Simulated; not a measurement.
Program: an electronic-structure code.

The input (input.yaml):

```yaml
crystal:
  periodic: [false, false, false]
  atoms:
    - { symbol: W, position_ang: [-0.307413, 0.300168, 0.387075] }
    - { symbol: F, position_ang: [0.218122, -0.22894, 2.11621] }
    - { symbol: H, position_ang: [1.255192, -0.095908, -0.046476] }
    - { symbol: H, position_ang: [0.462311, 1.674457, -0.430055] }
    - { symbol: H, position_ang: [-1.624512, -0.171608, -0.633623] }
    - { symbol: H, position_ang: [0.007849, -1.191303, -0.332271] }
    - { symbol: H, position_ang: [0.055848, 0.096802, -1.292201] }
basis:
  gaussian: { orbitals: def2-SVP }
hamiltonian:
  xc: pbe
  dispersion: d4
md:
  timestep: 1.0
  n_steps: 25
  ensemble: npt_langevin
  temperature: 500.0
  initial_velocities: maxwell_boltzmann
  seed: 779656
  pressure: 1.0
```

Command:

```bash
$ dft run input.yaml --threads 1 --pin off --max-ram 2048MiB --backend cpu --events-out ev --progress --plain --runs-dir out
```

**Question.** What happens when this is run?

**Answer.** The input was rejected before any iteration.

```
Error: invalid value for `basis.gaussian`: such a run doesn't read md.pressure; remove what it names
```

Timing: the PBE-D4/def2-SVP dynamics run behind this (7 atoms in its input) lasted 0.02 s of wall time on one thread of Arm Neoverse V2. The host was shared, and the program was a development build.
